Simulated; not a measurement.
W18+, configuration [Kr] 4d10 4f10.

Method: non-relativistic Kohn-Sham, TPSS, spin-polarised, spherical densities, point nucleus; open shells are filled with parallel spins first (spin-orbit coupling, left out, can overturn this in heavy ions); meta-GGA in the generalised Kohn-Sham scheme; relativity is left out, which matters for an element this heavy; computed with a radial shooting solver on a logarithmic mesh with Libxc functionals.

Energy parts (eV):
total: -412844.36
kinetic: 412755.71
electron-nucleus: -958260.87
Hartree: 140570.87
exchange-correlation: -7910.07

Orbitals (lengths in bohr, moments of r in powers of bohr; r(max) is where P^2 peaks):
| orbital | occ. | eigenvalue (eV) | r(max) | <r^2> | <r> |
|---|---|---|---|---|---|
| 1s down | 1 | -64232.13 | 0.01358 | 0.0005597 | 0.02046 |
| 1s up | 1 | -64232.11 | 0.01358 | 0.0005597 | 0.02046 |
| 2s up | 1 | -10920.96 | 0.07395 | 0.008762 | 0.08646 |
| 2s down | 1 | -10920.89 | 0.07395 | 0.008762 | 0.08646 |
| 2p up | 3 | -10482.72 | 0.05744 | 0.006482 | 0.07316 |
| 2p down | 3 | -10482.68 | 0.05744 | 0.006482 | 0.07315 |
| 3s up | 1 | -2831.177 | 0.2031 | 0.05483 | 0.2194 |
| 3s down | 1 | -2827.845 | 0.2030 | 0.05475 | 0.2192 |
| 3p up | 3 | -2628.467 | 0.1914 | 0.05075 | 0.2096 |
| 3p down | 3 | -2625.395 | 0.1913 | 0.05066 | 0.2094 |
| 3d up | 5 | -2251.908 | 0.1512 | 0.03950 | 0.1839 |
| 3d down | 5 | -2249.603 | 0.1511 | 0.03942 | 0.1837 |
| 4s up | 1 | -899.1240 | 0.4535 | 0.2594 | 0.4803 |
| 4s down | 1 | -894.0229 | 0.4535 | 0.2599 | 0.4808 |
| 4p up | 3 | -813.4143 | 0.4536 | 0.2662 | 0.4850 |
| 4p down | 3 | -808.2700 | 0.4537 | 0.2669 | 0.4856 |
| 4d up | 5 | -657.4864 | 0.4474 | 0.2788 | 0.4927 |
| 4d down | 5 | -652.2226 | 0.4477 | 0.2799 | 0.4937 |
| 4f up | 7 | -452.5190 | 0.4016 | 0.2976 | 0.5035 |
| 4f down | 3 | -446.9169 | 0.4027 | 0.3009 | 0.5059 |
| 5s up | 0 | -404.6941 | 0.9309 | 1.013 | 0.9551 |
| 5s down | 0 | -402.3465 | 0.9348 | 1.021 | 0.9589 |
| 5p up | 0 | -371.6048 | 0.9638 | 1.093 | 0.9907 |
| 5p down | 0 | -369.4305 | 0.9683 | 1.102 | 0.9948 |

The highest occupied level is 4f down at -446.92 eV. The spin density at the nucleus is -3.884 e/bohr^3 (1s 0.001, 2s -0.470, 3s -6.699, 4s 3.284). For comparison, the ionisation energy in NIST's Atomic Spectra Database is 462 eV (semi-empirical). In exact Kohn-Sham theory the highest level is minus the ionisation energy, but local and semilocal functionals leave it too shallow, through self-interaction and a potential that decays too fast; potentials with the right tail come closer. The density falls to 0.001 e/bohr^3 at r = 1.58 bohr. Spin moment in Bohr magnetons: 4.

Time and hardware: the calculation behind this took 0.21 s of wall time on one thread (processor not recorded).
